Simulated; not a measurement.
Other settings, tried on Cu(PH3)(SeMe) (CH6CuPSe).

```yaml
crystal:
  periodic: [false, false, false]
  atoms:
    - {symbol: Cu, position_ang: [0.308898, -0.782864, 0.202516]}
    - {symbol: P, position_ang: [0.320182, -0.826641, 2.363121]}
    - {symbol: H, position_ang: [1.033701, 0.154774, 3.107599]}
    - {symbol: H, position_ang: [0.857862, -1.970680, 3.014661]}
    - {symbol: H, position_ang: [-0.892057, -0.752408, 3.106266]}
    - {symbol: Se, position_ang: [0.335263, -0.816620, -2.041627]}
    - {symbol: C, position_ang: [-0.389520, 0.994947, -2.373978]}
    - {symbol: H, position_ang: [-1.399983, 1.102895, -1.956965]}
    - {symbol: H, position_ang: [-0.442800, 1.126868, -3.463975]}
    - {symbol: H, position_ang: [0.268465, 1.769728, -1.957626]}
basis:
  gaussian: {orbitals: cc-pVDZ}
hamiltonian: {xc: {name: LC-wPBE}}
scf: {lower_state_search: full}
output: {forces: true}
```

```sh
$ dft run in.yaml --threads 4 --pin off --events-out ev --progress --plain --max-ram 3916MiB
```

It prints (some lines left out):

```
Functional definition: LC-wPBE
1712 factors; their error is unknown
433 factors; integrals over basis functions are off by at most 5.3e-5 eV
mean field evaluation 1: about -120392.6652 eV, gradient 6.0e1 eV
mean field evaluation 2: about -120351.5799 eV, gradient 2.4e2 eV
mean field evaluation 4: about -120397.6466 eV, gradient 6.1e0 eV
mean field evaluation 8: about -120397.7089 eV, gradient 1.5e-1 eV
mean field evaluation 16: about -120397.6713 eV, gradient 2.2e-4 eV
mean field evaluation 32: about -120397.7090 eV, gradient 1.3e-1 eV
mean field -120397.67129808 eV, -4424.5328117316 hartree, gradient 4.8e-5 eV, S^2 0.000000; 2 other end points of the search recorded, 0 dependent functions left out
reference -120397.67129808 eV, -4424.5328117319 hartree; 45, 45 occupied and 87, 87 virtual orbitals, 1712 factors
Total energy: -120397.67129808 eV, -4424.5328117319 hartree
Atom 0 at     0.308898    -0.782864     0.202516 Å, force     0.014203    -0.037129    -0.283751 eV/Å
Atom 1 at     0.320182    -0.826641     2.363121 Å, force    -0.005870     0.000292     0.728457 eV/Å
Atom 2 at     1.033701     0.154774     3.107599 Å, force    -0.025999    -0.055581    -0.163477 eV/Å
Atom 3 at     0.857862    -1.970680     3.014661 Å, force    -0.024106     0.055973    -0.122294 eV/Å
Atom 4 at    -0.892057    -0.752408     3.106266 Å, force     0.062285    -0.013246    -0.170018 eV/Å
Atom 5 at     0.335263    -0.816620    -2.041627 Å, force    -0.176856     0.438937     0.005310 eV/Å
Atom 6 at    -0.389520     0.994947    -2.373978 Å, force     0.124437    -0.310362    -0.000979 eV/Å
Atom 7 at    -1.399983     1.102895    -1.956965 Å, force     0.060246    -0.020571    -0.030802 eV/Å
Atom 8 at    -0.442800     1.126868    -3.463975 Å, force     0.001343    -0.002550     0.068176 eV/Å
Atom 9 at     0.268465     1.769728    -1.957626 Å, force    -0.029682    -0.055764    -0.030622 eV/Å
Dipole moment:    -0.075052     0.172393     1.483270 e Å
```

It took 6.5 s on 4 threads of Intel Xeon Platinum 8259CL on a shared host.

LC-ωPBE has ω = 0.4 bohr⁻¹.
